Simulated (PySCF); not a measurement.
Unknowns

- σ from GIAO-PBE0/pcSseg-1
- GFN2-xTB structure
- code: PySCF 2.14.0 with density-fitted response routines
- fast rotation and ring inversion assumed for equivalent nuclei, non-relativistic, in vacuum, one conformer

Shifts are taken against calculated references (same method and geometry level): $^{1}$H (31.72 ppm) and $^{13}$C (186.93 ppm) vs TMS. Where no couplings were computed, multiplicities follow the n + 1 count of equivalent neighbours, and m marks all less simple cases (inequivalent or close neighbours, rings, F or P nearby). Shifts are as computed. Against solution values, carbons near 30 ppm lie about +3 ppm off and those near 130 ppm about +5 ppm. Of 1309 compounds with measured shifts, 239 miss one by over three times the rms of a fit or turn the order of signals round; such compounds aren't used in these exercises. Groups on amide-type nitrogens are kept apart (slow C–N rotation).

Q: C$_{4}$H$_{13}$NO$_{3}$Si$_{2}$. $^{1}$H NMR (400 MHz, computed): δ 5.20 (s, 2H), 5.11 (s, 3H), 4.79 (s, 2H), 3.23 (s, 3H), 2.91 (s, 3H). $^{13}$C{$^{1}$H} NMR (computed): δ 177.2 (C), 66.6 (CH2), 36.9 (CH3), 35.2 (CH3). Identify the compound.

A: `InChI=1S/C4H13NO3Si2/c1-5(2)4(6)3-7-10-8-9/h3,10H2,1-2,9H3`. The formula gives 1 degree of unsaturation (no ring in the answer). 4 carbon signals for 4 carbons: no two carbons are equivalent. Carbon types of the structure: 1 × C, 1 × CH2, 2 × CH3, leaving 5 H on heteroatoms. δC 177.2: amide carbonyl carbon; lone-pair donation from the attached heteroatom keeps it upfield of a ketone carbonyl. δC 66.6: sp3 CH2 bonded to O, α to a carbonyl; the inductive effect lowers its shielding. δC 36.9, 35.2: methyl carbon bonded to N; the inductive effect lowers its shielding. δH 4.79: hydrogen on an sp3 CH2 bonded to O, α to a carbonyl; its carbon carries O, an electronegative neighbour.

The data come from this structure; uniqueness wasn't tested.

Q: C$_{5}$H$_{6}$N$_{2}$Si$_{2}$. $^{1}$H NMR (600 MHz, computed): δ 4.87 (m, 1H), 4.58 (m, 1H), 4.27 (d, 3H), 1.16 (m, 1H). $^{13}$C{$^{1}$H} NMR (computed): δ 122.3 (C), 111.1 (C), 91.7 (C), 87.5 (C), -7.4 (CH). What is it?

A: SMILES N#CC#C[SiH2][C@H]([SiH3])C#N. The formula gives 6 degrees of unsaturation (no ring in the answer). 5 carbon signals for 5 carbons: no two carbons are equivalent. Carbon types of the structure: 4 × C, 1 × CH, leaving 5 H on heteroatoms. δC 122.3, 111.1: nitrile carbon; typical of a nitrile. δC 91.7, 87.5: alkyne carbon; the triple bond shields along its axis, which puts it between sp3 and sp2 carbons. δC -7.4: sp3 CH bonded to 2 Si, α to a nitrile; an electropositive neighbour leaves it electron-rich and shielded. δH 1.16: hydrogen on an sp3 CH bonded to 2 Si, α to a nitrile.

The data come from this structure; uniqueness wasn't tested.

Time and hardware: of two timed runs behind this (PBE0/pcSseg-1 NMR shielding; inputs of 15 to 23 atoms), the shorter took 38 s of wall time and the longer 2.3 min, on one thread of Arm Neoverse N1 or Arm Neoverse V2. The hosts were shared with other jobs.
